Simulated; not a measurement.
Caution, from a PySCF single point (B3LYP-D3(BJ)/def2-TZVP) at this geometry: the restricted solution is unstable towards spin-unrestricted or complex orbitals, so a lower solution exists and this singlet may not be the ground state. This singlet is an excited state, 0.87 eV above the relaxed triplet at the level B3LYP/cc-pVTZ // B3LYP-D3(BJ)/def2-TZVP (unnamed code).

A geometry relaxed with B3LYP-D3(BJ)/def2-TZVP run with the unnamed code, charge 1, multiplicity 1:

```xyz
7

H     -1.4335    -0.1454     0.9104
H     -0.9788    -0.5783    -0.8418
N      0.4497     0.3193     0.4500
H     -1.2853     1.1127    -0.1271
C      1.5109    -0.1954    -0.0213
C     -0.8309     0.0960    -0.0032
N      2.5678    -0.6089    -0.3670
```

Task: Write the SMILES of this molecule.

Result: `C[N+]C#N`
